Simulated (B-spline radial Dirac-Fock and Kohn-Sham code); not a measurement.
Ionisation of each subshell: At³⁺

System: astatine as At³⁺, [Xe] 4f14 5d10 6s2 6p2; nuclear rms radius 5.5391 fm (A = 210).

These are calculated numbers from an atomic code on a B-spline grid; the model is Dirac-Fock (average of configuration) total-energy differences with a finite nucleus, the Breit interaction including its frequency dependence, and self-energy and vacuum-polarisation corrections. The model has no electron correlation. Energies are counted from the vacuum level.

All terms are in eV, carry their sign (relaxation lowers the binding energy) and add up to the binding energy; ⟨r⟩ is the mean radius of the orbital in the initial state.

```
subshell  −ε (Koopmans)  relaxation    Breit  self-energy  vacuum polarisation  binding energy  ⟨r⟩ (bohr)
      1s        96415.1      -96.91  -365.05      -249.51                55.87         95759.5       0.015
      2s        17659.5      -57.71   -43.40       -38.73                 8.25         17527.9       0.064
   2p1/2        16953.2      -62.99   -71.83        -2.01                 0.69         16817.1       0.052
   2p3/2        14349.5      -58.27   -40.56        -3.34                -0.27         14247.1       0.061
      3s         4407.0      -31.95    -8.22        -9.04                 1.90          4359.7       0.165
   3p1/2         4088.9      -33.34   -14.03        -0.67                 0.17          4041.1       0.156
   3p3/2         3495.0      -30.74    -7.31        -0.85                -0.08          3456.0       0.173
   3d3/2         2983.0      -34.12    -6.12         0.63                -0.09          2943.3       0.150
   3d5/2         2859.2      -33.23    -3.95         0.30                -0.09          2822.2       0.155
      4s         1102.5      -13.49    -1.73        -2.31                 0.49          1085.5       0.363
   4p1/2          962.0      -13.54    -3.07        -0.12                 0.04           945.3       0.363
   4p3/2          811.8      -12.12    -1.34        -0.16                -0.03           798.1       0.397
   4d3/2          584.0      -12.16    -0.87         0.18                -0.03           571.1       0.399
   4d5/2          555.7      -11.72    -0.38         0.11                -0.03           543.7       0.410
   4f5/2          257.3      -12.01     0.15         0.15                -0.02           245.6       0.414
   4f7/2          250.6      -11.78     0.36         0.12                -0.02           239.3       0.419
      5s          243.0       -3.91    -0.30        -0.48                 0.10           238.4       0.796
   5p1/2          190.6       -3.66    -0.52         0.00                 0.00           186.4       0.843
   5p3/2          159.9       -3.07    -0.17        -0.01                -0.01           156.7       0.923
   5d3/2          82.14       -2.38    -0.04         0.05                -0.01           79.76       1.089
   5d5/2          77.97       -2.21     0.03         0.04                -0.01           75.82       1.124
      6s          51.89       -0.47    -0.04        -0.08                 0.02           51.31       1.882
      6p          36.97       -0.27    -0.04         0.01                 0.00           36.67       2.336
```

For the deepest level, K (1s), the Breit terms make up -0.381 % of the binding energy, QED -0.202 % and orbital relaxation -0.101 %.

Spin-orbit splittings: 2p 2570.0 eV, 3p 585.1 eV, 3d 121.1 eV, 4p 147.2 eV, 4d 27.44 eV, 4f 6.26 eV, 5p 29.69 eV, 5d 3.94 eV.

Going to the tabulated ground configuration of the next ion removes an electron from P2,3 (6p), computed at 36.67 eV. NIST lists 39.65 eV as the ionisation energy of this species (semi-empirical), +2.98 eV from the computed value. Where a p, d or f shell is open in either ion the computed value averages over both j values and all terms, while the table refers to the lowest levels; that difference holds spin-orbit splitting (largest in heavy or highly charged ions), term energies where several electrons share open shells, and correlation, and it can reach 10 % or more.
